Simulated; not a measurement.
Reactions of C3H7CdF (`C[CH](C)[Cd][F]`).

Program: an electronic-structure code. Geometries: PBE0-D4/def2-TZVP. ΔE: electronic, gas phase. CCSD(T)/CBS adds triple-zeta CCSD(T) − MP2 to the extrapolated MP2 energy (def2 sets, frozen cores). This one scheme is used for every species. Triplets are unrestricted, without spin–orbit coupling. Elements past krypton have def2 core potentials. For Br, Cd outer-core shells are correlated without core-valence functions, which leaves a few kJ/mol of doubt a bond. Scalar relativity is left out up to krypton. One conformer a species, not always the lowest.

Question: Order these by ΔE at CCSD(T)/CBS, lowest first. (Estimate.)
A. `C[CH](C)[Cd][F]` + H₂ → `C[CH2][Cd][F]` + CH₄
B. `C[CH](C)[Cd][F]` + `OCS[SiH3]` → `COCS[SiH3]` + `C[CH2][Cd][F]`
C. `C[CH](C)[Cd][F]` + dimethylamine → `C[N](C)[Cd][F]` + propane
D. `C[CH](C)[Cd][F]` + `[SiH3]N[SiH3]` → `[F][Cd][N]([SiH3])[SiH3]` + propane
E. `C[CH](C)[Cd][F]` + NH₃ → `C[CH](C)[Cd][NH2]` + H–F
F. `C[CH](C)[Cd][F]` + HBr → `[F][Cd][Br]` + propane
G. `C[CH](C)[Cd][F]` → `C[CH2][Cd][F]` + `[CH2]` (triplet)

Answer: F (-38.8 kcal/mol), A (-17.5 kcal/mol), D (-8.5 kcal/mol), C (+0.4 kcal/mol), B (+6.6 kcal/mol), E (+15.6 kcal/mol), G (+102.7 kcal/mol).

Largest T1 diagnostic: 0.016, for `C[N](C)[Cd][F]`.

Wall-clock times of runs on species here: PBE0-D4/def2-TZVP vibrational analysis (15 runs), 0.15 s to 3 min each. They ran on 2 to 4 threads of various AMD EPYC, Arm Neoverse and Intel Xeon processors (where recorded). Some shared hosts; development build.
